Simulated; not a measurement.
All-electron atom: the cadmium ion Cd4+ in [Ar] 3d10 4s2 4p5.5 4d8 5p0.5 (fractional occupations, a model configuration).

Method: scalar-relativistic Kohn-Sham, LDA (Slater exchange, Perdew-Zunger correlation), spin-unpolarised, spherical densities, finite nucleus; Fermi nuclear charge, rms radius 4.6087 fm; computed with a radial shooting solver on a logarithmic mesh with Libxc functionals.

Energy parts (eV):
total: -151934.826
kinetic: 158058.668
electron-nucleus: -364911.701
Hartree: 58921.279
exchange-correlation: -4003.073

Orbitals (lengths in bohr, moments of r in powers of bohr; <r^-3> diverges for s and p1/2; r(90%) holds 90 % of the orbital's charge):
orbital  occ.  eigenvalue (eV)   <1/r>  <r^-3>  r(90%)
1s          2        -26553.56   50.58       -  0.0546
2s          2        -3995.177   11.51       -   0.204
2p          6        -3593.601   11.11    4064   0.187
3s          2        -793.2438   4.057       -   0.528
3p          6        -661.4679   3.867   735.7   0.538
3d         10        -454.5863   3.643   100.9   0.529
4s          2        -163.7591   1.598       -    1.26
4p        5.5        -124.1859   1.452   132.6    1.38
4d          8         -66.2905   1.167   12.73    1.74
5p        0.5         -36.6527  0.5465   20.87    3.40

The highest occupied level is 5p at -36.653 eV. The density falls to 0.001 e/bohr^3 at r = 3.26 bohr.

Time and hardware: the calculation behind this took 0.13 s (wall time) on one thread (processor not recorded).
